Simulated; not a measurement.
`[SiH3]O[SiH]([SiH3])Cl` + HCl → `[SiH3]O[SiH](Cl)Cl` + SiH₄ at 500 K and 1 bar (cleavage of the Si–Si bond).

Gas-phase electronic energies from the program, PBE0-D4/def2-TZVP geometries. CBS: MP2 limit from def2 TZ/QZ plus the TZ coupled-cluster correction, frozen cores. This one scheme is used for every species. One conformer a species, not always the lowest.

```tsv
species	CCSD(T)/CBS energy (Eh)	H − E (kJ/mol)	S (J/(mol·K))
`[SiH3]O[SiH]([SiH3])Cl`	-1406.52878	233.1	507.2
HCl	-460.38127	32.5	201.9
`[SiH3]O[SiH](Cl)Cl`	-1575.48976	161.6	462.1
SiH₄	-291.46306	102.4	230.9
```

H − E and S are ideal-gas, rigid-rotor, harmonic terms from PBE0-D4/def2-TZVP, for one conformer and one mirror image of each species. 1 Eh = 2625.50 kJ/mol, R = 8.31446 J/(mol·K).

Task: By hand: ΔE, ΔH, ΔS and ΔG.

Result: ΔE = (-1575.48976) + (-291.46306) − (-1406.52878) − (-460.38127) = -0.04277 Eh = -112.3 kJ/mol. Δ(H − E) = 161.6 + 102.4 − 233.1 − 32.5 = -1.6, so ΔH = -113.9 kJ/mol. ΔS = 462.1 + 230.9 − 507.2 − 201.9 = -16.1 J/(mol·K). ΔG = -113.9 − 500 × (-16.1)/1000 = -105.9 kJ/mol.

Task: By hand: the equilibrium constant, and the temperature at which ΔG would vanish if ΔH and ΔS stayed fixed.

Result: log₁₀ K = −ΔG/(RT ln 10) = 11.1. ΔG = 0 at ΔH/ΔS = 7075 K, far beyond where these terms or the molecules hold.

ΔH outweighs TΔS. A doubt of 5 kJ/mol in ΔE shifts log₁₀ K by 0.5 here. Other conformers and mirror images would add mixing entropy, several J/(mol·K) or more a flexible species. Modes under 60 cm⁻¹, often nearly free rotors, make the harmonic entropy too high. These are equilibria of isolated gas molecules and say nothing of rates. Largest T1 diagnostic: 0.012 (customary marks: 0.02 for closed shells, 0.045 for open ones).

Wall times of runs on species here (2 to 12 atoms): PBE0-D4/def2-TZVP relaxation (4 runs), 0.65 s to 2.1 min each; PBE0-D4/def2-TZVP vibrational analysis (4 runs), 1.5 s to 3.6 min each. They ran on 2 to 4 threads of AMD EPYC 7B13 (where recorded). Some hosts were shared, and the program was a development build.
